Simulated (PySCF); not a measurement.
O4Os (SMILES [O]=[Os](=[O])(=[O])=[O]), singlet, geometry from GFN2-xTB (such geometries of metal compounds can be far from the true shape) (core potentials on Os).

Input for PySCF:
```python
from pyscf import gto, scf, dft

mol = gto.Mole()
mol.atom = '''
    Os    0.000000   -0.000000    0.000000
    O     1.112794    0.658356   -0.975418
    O     0.738504   -0.820376    1.185234
    O    -0.936291   -1.009404   -0.853021
    O    -0.915007    1.171423    0.643205
'''
mol.basis = 'def2-sv(p)'
mol.ecp = {'Os': 'def2-sv(p)'}
mol.charge = 0
mol.spin = 0
mol.verbose = 4
mol.build()

mf = dft.RKS(mol)
mf.xc = 'pbe0'
mf.kernel()
```

What is the computed dipole moment (PBE0/def2-SV(P) (PySCF))?

0.00 D

Estimate the nuclear repulsion energy that PBE0/def2-SV(P) returns for this input.

244.1154 Eh

Estimate the number of basis functions that PBE0/def2-SV(P) returns for this input.

81

Estimate the Mulliken (on the basis functions themselves) charges in atom order that PBE0/def2-SV(P) returns for this input.

Os1 1.99, O2 -0.50, O3 -0.50, O4 -0.50, O5 -0.50

Estimate the HOMO energy that PBE0/def2-SV(P) returns for this input.

-10.66 eV

Estimate the total energy that PBE0/def2-SV(P) returns for this input.

-390.8963 Eh
